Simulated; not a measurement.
`[OH][SnH2][SiH2]Cl` + `CCN` → `CCN[SiH2]Cl` + `[OH][SnH3]`  (cleavage of the Si–Sn bond)

Gas-phase electronic energies from the program, PBE0-D4/def2-TZVP geometries. CCSD(T)/CBS adds triple-zeta CCSD(T) − MP2 to the extrapolated MP2 energy (def2 sets, frozen cores). Functionals use def2-TZVPP. B3LYP here is the variant with VWN-RPA as its local correlation; programs differ in this. Elements past krypton have def2 core potentials. For Sn outer-core shells are correlated without core-valence functions, which leaves a few kJ/mol of doubt a bond. Each species was taken in one conformer, which may not be the lowest.

`[OH][SnH2][SiH2]Cl`:

Z-matrix (Å, degrees):
```
Sn
Si 1 2.576
O 1 1.973 2 108.3
H 1 1.701 2 113.8 3 -113.6
H 1 1.715 2 111.9 3 118.7
Cl 2 2.060 1 109.7 3 69.0
H 2 1.485 1 110.7 3 -50.1
H 2 1.485 1 111.6 3 -171.4
H 3 0.959 1 113.2 2 66.1
```

`CCN`:

Cartesian coordinates in Å:
```
C 0.450 -0.426 -0.876
C 0.111 -0.240 0.595
N -0.792 0.857 0.903
H 1.132 -1.268 -1.027
H 0.929 0.470 -1.282
H -0.453 -0.617 -1.464
H 1.031 -0.086 1.168
H -0.335 -1.160 0.989
H -1.671 0.736 0.414
H -0.402 1.734 0.580
```

`CCN[SiH2]Cl`:

```xyz
13

C    -1.715   -0.382    0.104
C    -0.688    0.731    0.220
N     0.492    0.531   -0.602
Si    1.940   -0.160   -0.051
Cl    1.855   -2.197    0.347
H    -2.068   -0.479   -0.927
H    -2.583   -0.177    0.736
H    -1.285   -1.340    0.403
H    -0.359    0.823    1.260
H    -1.149    1.692   -0.037
H     0.291    0.484   -1.590
H     2.964    0.011   -1.105
H     2.305    0.462    1.241
```

`[OH][SnH3]`:

Cartesian coordinates in Å:
```
O 0.754 -0.780 -1.038
Sn -0.278 0.362 0.191
H 1.139 -1.547 -0.609
H 0.767 0.913 1.426
H -1.558 -0.564 0.845
H -0.824 1.616 -0.816
```

Problem. Is it downhill or uphill in electronic energy at CCSD(T)/CBS, and by how much? (Estimate.)

Solution. The program gave: Downhill: ΔE = -0.49 eV.

Problem. What do these levels give: PBE-D4, PBE0-D4, B2PLYP, PBE, r2SCAN, B3LYP, HF/def2-TZVPP, HF/def2-QZVPP, MP2/def2-QZVPP, SCS-MP2/def2-QZVPP, MP2/CBS(def2), CCSD/CBS(def2)? (Estimate.)

Solution. Computed: PBE-D4 -0.37, PBE0-D4 -0.43, B2PLYP -0.53, PBE -0.34, r2SCAN -0.48, B3LYP -0.47, HF/def2-TZVPP -0.63, HF/def2-QZVPP -0.63, MP2/def2-QZVPP -0.56, SCS-MP2/def2-QZVPP -0.57, MP2/CBS(def2) -0.53, CCSD/CBS(def2) -0.50 eV.

Largest T1 diagnostic among the species: 0.014.

The D4 term adds −0.04 eV with B3LYP and −0.02 eV with PBE0; it sums over pairs of atoms, weighted by their polarisabilities, and B3LYP, whose exchange is more repulsive, gets the larger term. In def2-TZVPP, CCSD(T) changes the Hartree–Fock value by +0.08 eV (the triples alone add +0.01 eV) and MP2 changes it by +0.04 eV.

Wall times of runs on species here (6 to 13 atoms): PBE-D4/def2-TZVPP single point (4 runs), 0.8 to 2.6 s each on 2 to 4 threads; PBE0-D4/def2-TZVPP single point (4 runs), 0.8 to 3.2 s each on 2 to 4 threads; MP2/def2-QZVPP single point (3 runs), 8.5 to 30 s each on 2 to 4 threads; PBE0-D4/def2-TZVP vibrational analysis (3 runs), 21 s to 3 min each on 2 to 4 threads; CCSD(T)/def2-TZVPP single point (4 runs), 9 s to 2.6 min each on 2 to 4 threads; CCSD(T)/def2-QZVPP single point, 1.9 min on 4 threads. They ran on Arm Neoverse V1 or Intel Xeon at 2.8 GHz (where recorded). Some hosts were shared with other jobs. The program was a development build.
